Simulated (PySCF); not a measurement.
**Electron correlation in S⁺ (sulfur, charge +1)**

[Ne] 3s1 3p3 4s1, high-spin 6S determinant (an excited configuration). Computed with PySCF 2.14 in aug-cc-pV(T+d)Z with one added diffuse shell each of s, p, d, f type (7s6p5d3f, 71 functions), with the non-relativistic Hamiltonian (point nucleus). Frozen: [Ne]; 5 electrons correlated.

```
  level  correlation energy (mhartree)
   CCSD                         -44.88
    (T)                          -0.82
CCSD(T)                         -45.70
```

Diagnostics: T1 = 0.0095, D1 = 0.0298, largest double amplitude 0.036.

Is a single reference adequate?

Yes: T1 lies below 0.03 and no double amplitude reaches 0.07.
